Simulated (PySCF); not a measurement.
All values below come from TPSSh-D3(BJ)/def2-TZVP // PBE-D3(BJ)/def2-SVP (PySCF). Isolated molecules, 0 K electronic values unless said otherwise. 

Reference species: [Hf(F)3(CH3)] (neutral, multiplicity 1).

```json
{
  "coordination_number": "4",
  "dipole_moment": "0.79 D",
  "charge on the central atom (Mulliken)": "1.51 e",
  "mean_distance_from_the_central_atom_to_its_bonded_neighbours": "1.991 Å"
}
```

Changed species: [Hf(F)3(Br)] (Y = Br; the reference has Y = CH3).

### Question
What does the change do to the coordination number, dipole moment, charge on the central atom (Mulliken) and mean distance from the central atom to its bonded neighbours?

### Answer
the coordination number hardly moves; the dipole moment falls by 0.73 D, to 0.06 D; the charge on the central atom (Mulliken) goes up by 0.09 e, to 1.60 e; the mean distance from the central atom to its bonded neighbours rises by 0.068 Å, to 2.059 Å.
